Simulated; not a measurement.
CH₃OZn, SMILES `C[O][Zn]` radical. Charge 0, multiplicity 2.

```json
{"atom": "C1", "x (Å)": "-0.0879", "y (Å)": "-0.4917", "z (Å)": "0.0252"}
{"atom": "O2", "x (Å)": "0.7540", "y (Å)": "0.5984", "z (Å)": "-0.2102"}
{"atom": "Zn3", "x (Å)": "0.2709", "y (Å)": "2.3571", "z (Å)": "-0.0792"}
{"atom": "H4", "x (Å)": "-0.4794", "y (Å)": "-0.5210", "z (Å)": "1.0519"}
{"atom": "H5", "x (Å)": "-0.9460", "y (Å)": "-0.5299", "z (Å)": "-0.6607"}
{"atom": "H6", "x (Å)": "0.4885", "y (Å)": "-1.4129", "z (Å)": "-0.1270"}
```

**Question.** List the harmonic frequencies (cm⁻¹, unscaled) at PBE0-D4/def2-TZVP. (Estimate.)

**Answer.** The calculation gave: 91, 184, 502, 1117, 1170, 1172, 1469, 1485, 1493, 2973, 3023, 3045.

**Question.** Is this a minimum?

**Answer.** Yes, all 12 modes are real.

**Question.** Give the ideal-gas thermochemistry at 298.15 K and 1 bar (rigid rotor, harmonic oscillator; point group Cs, symmetry number 1).

**Answer.** Zero-point energy 106.0 kJ/mol; H(298) − E = 120.2 kJ/mol; entropy 298.1 J/(mol·K), of which translation 165.8, rotation 98.2, vibration 28.4, electronic 5.8; G(298) − E = 31.3 kJ/mol. Modes under 100 cm⁻¹ are hindered rotations or soft bends, so the harmonic entropy is rough.

**Question.** And at 400, 500, 600, 800 and 1000 K?

**Answer.** 
```csv
T (K),H − E (kJ/mol),S (J/mol/K),G − E (kJ/mol)
400,126.6,316.4,0.0
500,133.6,332.1,-32.4
600,141.4,346.2,-66.3
800,158.9,371.3,-138.1
1000,178.3,392.9,-214.6
```

**Question.** Rotational constants (cm⁻¹)?

**Answer.** 1.837, 0.1336, 0.1276.

Wall-clock times of runs on this molecule (6 atoms): PBE0-D4/def2-TZVP relaxation, 7.5 s; PBE0-D4/def2-TZVP vibrational analysis, 24 s. They ran on 4 threads of Intel Xeon 6975P-C. The hosts were shared, and the program was a development build.
